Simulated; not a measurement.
Results of a calculation; reference values are marked as such.
Dynamic dipole polarisability and lines of the fermium ion Fm21+, [Xe] 4f14 5d10 6s1. Code: a radial shooting solver on a logarithmic mesh with Libxc functionals. Model: scalar-relativistic Kohn-Sham, LB94 model potential, spin-polarised, spherical densities, finite nucleus; open shells are filled with parallel spins first (spin-orbit coupling, left out, can overturn this in heavy ions); Fermi nuclear charge, rms radius of each element as measured or else 0.836 A^(1/3) + 0.57 fm. Time-dependent linear response with the Hartree and adiabatic LDA kernel, continuum included through the Sternheimer equations, no spin-orbit coupling, so fine structure and intercombination lines are absent. Lines are the poles of the dipole polarisability below minus the highest occupied eigenvalue, found on a grid refined at the orbital gaps; the lowest seven at most are given, and weak or close lines can be missed. The first line takes the name of the lowest orbital gap if no other gap lies below it; otherwise a line is named after a gap within 0.6 % of it, if that gap stands alone.

| photon energy (eV) | alpha (bohr^3) |
|---|---|
| 0 | 0.4839 |
| 22.984 | 0.5151 |
| 53.629 | 0.9369 |
| 84.274 | 0.1241 |
| 114.92 | 0.3881 |
| 145.56 | 0.6901 |

Lines (eV, oscillator strength): 64.018 (19.37 nm, 6s-6p), f = 1.01; 154.90 (8.004 nm, unassigned), f = 0.0167; 155.88 (7.954 nm, unassigned), f = 0.359; 182.93 (6.778 nm, unassigned), f = 8.90; 196.68 (6.304 nm, unassigned), f = 3.62. Higher lines, where found, are left out when the end of the mesh affects them. Those listed give 95 % of the static polarisability (sum of f/w^2). Orbital energy gaps for comparison: 6s-6p 62.567 eV; 5d-5f down 152.27 eV; 5d-5f 152.53 eV; 5d-6p down 193.67 eV; 5d-6p 194.09 eV.

Run time: the run behind this took 9.6 s (wall time) on one thread (processor not recorded).
